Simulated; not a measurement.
`CB(Cl)Cl` + CH₃NH₂ → `CNB(Cl)Cl` + CH₄ at 298.15 K and 1 bar (ligand exchange at a B–C bond).

Gas-phase electronic energies from the program, PBE0-D4/def2-TZVP geometries. CCSD(T)/CBS adds triple-zeta CCSD(T) − MP2 to the extrapolated MP2 energy (def2 sets, frozen cores). This one scheme is used for every species. Each species was taken in one conformer, which may not be the lowest.

```
    species  CCSD(T)/CBS energy (Eh)  H − E (kJ/mol)  S (J/(mol·K))
 `CB(Cl)Cl`               -984.30310           129.2          319.7
     CH₃NH₂                -95.75281           180.0          240.4
`CNB(Cl)Cl`              -1039.64309           182.8          335.0
        CH₄                -40.46206           127.4          186.2
```

H − E and S are ideal-gas, rigid-rotor, harmonic terms from PBE0-D4/def2-TZVP, for one conformer and one mirror image of each species. 1 Eh = 2625.50 kJ/mol, R = 8.31446 J/(mol·K).

Problem. By hand: ΔE, ΔH, ΔS and ΔG.

Solution. ΔE = (-1039.64309) + (-40.46206) − (-984.30310) − (-95.75281) = -0.04924 Eh = -129.3 kJ/mol. Δ(H − E) = 182.8 + 127.4 − 129.2 − 180.0 = 1.0, so ΔH = -128.3 kJ/mol. ΔS = 335.0 + 186.2 − 319.7 − 240.4 = -38.9 J/(mol·K). ΔG = -128.3 − 298.15 × (-38.9)/1000 = -116.7 kJ/mol.

Problem. By hand: the equilibrium constant, and the temperature at which ΔG would vanish if ΔH and ΔS stayed fixed.

Solution. log₁₀ K = −ΔG/(RT ln 10) = 20.4. ΔG = 0 at ΔH/ΔS = 3298 K, far beyond where these terms or the molecules hold.

ΔH outweighs TΔS. A doubt of 5 kJ/mol in ΔE shifts log₁₀ K by 0.9 here. Other conformers and mirror images would add mixing entropy, several J/(mol·K) or more a flexible species. Modes under 60 cm⁻¹, often nearly free rotors, make the harmonic entropy too high. These are equilibria of isolated gas molecules and say nothing of rates. Largest T1 diagnostic: 0.011 (customary marks: 0.02 for closed shells, 0.045 for open ones).

Wall times of runs on species here (5 to 9 atoms): PBE0-D4/def2-TZVP relaxation (4 runs), 0.85 to 51 s each; PBE0-D4/def2-TZVP vibrational analysis (4 runs), 1.7 to 92 s each. They ran on 2 to 4 threads of Arm Neoverse V1 or Arm Neoverse V2 (where recorded). Some hosts were shared with other jobs. The program was a development build.
